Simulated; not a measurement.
Values are calculated unless marked as measured or tabulated.
The technetium ion Tc6+, 37 electrons, occupied as [Kr] 4d1 (the NIST ground configuration). Level of theory: Dirac Kohn-Sham, PBE, spin-unpolarised, spherical densities, finite nucleus; open shells fill j = l - 1/2 first; Fermi nuclear charge, rms radius 4.4112 fm (a radial shooting solver on a logarithmic mesh with Libxc functionals).

X-ray form factor f0, the Fourier transform of the density (f0(0) = 37):

sin(theta)/lambda (1/angstrom)  f0 (electrons)
0.05                                    36.701
0.1                                     35.840
0.15                                    34.509
0.2                                     32.842
0.25                                    30.985
0.3                                     29.072
0.4                                     25.467
0.5                                     22.465
0.6                                     20.074
0.8                                     16.418
1                                       13.423
1.25                                    10.346
1.5                                      8.169
2                                        5.959

Time and hardware: the calculation behind this took 0.1 s of wall time on one thread (processor not recorded).
